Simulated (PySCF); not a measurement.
Species: trans-Pd(CN)2(CNMe)2, C6H6N4Pd (singlet state).
Bonds: Pd1–C2, Pd1–C4, Pd1–C10, Pd1–C12, C2–N3, C4–N5, N5–C6, C10–N11, C12–N13, N13–C14. Hydrogens: H7, H8, H9 on C6; H15, H16, H17 on C14.

Computed by this run: PBE0-D3(BJ)/def2-SVP geometry optimisation, gas phase, def2 core potentials past Kr in PySCF 2.14.0; density fitting, grid level 1; the optimiser is geomeTRIC in internal coordinates, started from a GFN2-xTB structure with every atom displaced at random (about 0.03 Å).

At the end of the run (lengths in Å): Pd1–C12 1.956, Pd1–C10 1.997, Pd1–C2 1.997, C2–N3 1.164, C14–H16 1.099, C6–H8 1.099, Pd1–C4 1.955, Pd1–C4–N5 179.8°, C4–N5–C6 179.9°, C2–Pd1–C4 89.9°, C2–Pd1–C10 180.0°.

Problem. These geometries were met on the way; a selection of coordinates is given. Order them by energy above the end point, lowest first.
A. Pd1–C12 1.899, Pd1–C10 2.043, Pd1–C2 1.968, C2–N3 1.154, C14–H16 1.086, C6–H8 1.088, Pd1–C4 1.994, Pd1–C4–N5 175.0°, C4–N5–C6 174.7°, C2–Pd1–C4 93.5°, C2–Pd1–C10 179.4°
B. Pd1–C12 1.825, Pd1–C10 2.080, Pd1–C2 1.933, C2–N3 1.107, C14–H16 1.043, C6–H8 1.052, Pd1–C4 1.988, Pd1–C4–N5 173.3°, C4–N5–C6 174.3°, C2–Pd1–C4 87.0°, C2–Pd1–C10 176.1°
C. Pd1–C12 1.959, Pd1–C10 1.999, Pd1–C2 1.995, C2–N3 1.163, C14–H16 1.099, C6–H8 1.099, Pd1–C4 1.953, Pd1–C4–N5 179.8°, C4–N5–C6 179.5°, C2–Pd1–C4 89.9°, C2–Pd1–C10 179.9°
D. Pd1–C12 1.940, Pd1–C10 1.992, Pd1–C2 1.992, C2–N3 1.168, C14–H16 1.101, C6–H8 1.100, Pd1–C4 1.973, Pd1–C4–N5 176.1°, C4–N5–C6 175.8°, C2–Pd1–C4 85.2°, C2–Pd1–C10 178.2°
E. Pd1–C12 1.953, Pd1–C10 1.984, Pd1–C2 2.002, C2–N3 1.167, C14–H16 1.101, C6–H8 1.100, Pd1–C4 1.956, Pd1–C4–N5 177.8°, C4–N5–C6 176.5°, C2–Pd1–C4 91.2°, C2–Pd1–C10 179.4°

Solution. C (0.000 eV), E (0.011 eV), D (0.047 eV), A (0.112 eV), B (0.714 eV).

```
step  E above end (eV)  rms distance from the end, all atoms (Å)  largest force (eV/Å)  rms shift of all bonds from the end (Å)
   6             0.000                                     0.007                 0.106                                    0.001
   3             0.011                                     0.038                 0.361                                    0.004
   2             0.047                                     0.064                 0.704                                    0.006
   1             0.112                                     0.093                 1.434                                    0.023
   0             0.714                                     0.079                 8.317                                    0.050
```

Rows stand in the order of the answer.

The PBE0-D3(BJ)/def2-SVP geometry optimisation behind this (17 atoms in its input) needed 2.3 min of wall time on one thread of AMD EPYC 9R45, with a peak memory of 0.95 GiB. The host was shared, so the time is rough.
